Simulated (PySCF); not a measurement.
## Relativistic effects on the NMR shieldings of SMILES C[NH2]->[In]([F])([F])[F], CH5F3InN

Geometry (Å), atoms numbered from 1 in this order:
```xyz
11

In   -0.354   -0.628   -1.549
N    -0.192   -0.415    0.713
C     0.491    0.859    0.991
H     0.327   -1.203    1.103
H    -1.120   -0.438    1.139
H     0.595    1.054    2.069
H     1.484    0.828    0.522
H    -0.082    1.668    0.518
F     1.586   -0.615   -1.839
F    -1.280    1.085   -1.800
F    -1.356   -2.281   -1.836
```

Method: GIAO shieldings at PBE0/pcSseg-1 (x2c-TZVPall-2c with s functions decontracted on In), isolated molecule, Gaussian nuclear model, PBE0-D3(BJ)/def2-SVP geometry; PySCF 2.14.0.

Equivalent atoms are averaged.

Isotropic shieldings, scalar-relativistic X2C:
| atoms | σ (ppm) |
| --- | --- |
| In1 | 3466 |
| F9/F10/F11 | 403.8 |
| N2 | 230.6 |
| C3 | 154.8 |
| H4/H5 | 29.66 |
| H6/H7/H8 | 28.36 |

(1) Give the shieldings of the two-component calculation and the changes.

(2) How much does spin–orbit coupling lower the total energy, and what happens to the HOMO–LUMO gap?

Answers

(1) 
```csv
atoms,place against the nearest atom past Zn,spin change,"σ, full (ppm)"
In1,itself,+826,4292
F9/F10/F11,bonded,+1.3,405.1
N2,bonded,-1.8,228.8
C3,2 bonds away,+0.6,155.4
H4/H5,2 bonds away,+0.03,29.69
H6/H7/H8,3 bonds away,+0.02,28.38
```

Spin change: spin–orbit X2C less spin-free X2C; at a heavy nucleus it also holds the spin-dependent field terms, which shield all compounds of the element alike (a few ppm at F already). Among H and C the largest spin change is at C3 (2 bonds away): shielded by 0.6 ppm, so its chemical shift falls against a spin-free estimate.

(2) With screened-nuclear spin–orbit coupling the energy falls by 19.7 eV, nearly all of it in the cores of the heavy atoms; the gap stays at 8.10 eV.

Of two timed runs behind this (inputs of 11 atoms), the shorter took 57 s of wall time and the longer 2.8 min, on one thread of Arm Neoverse V2. The hosts were shared with other jobs, which can slow a run.
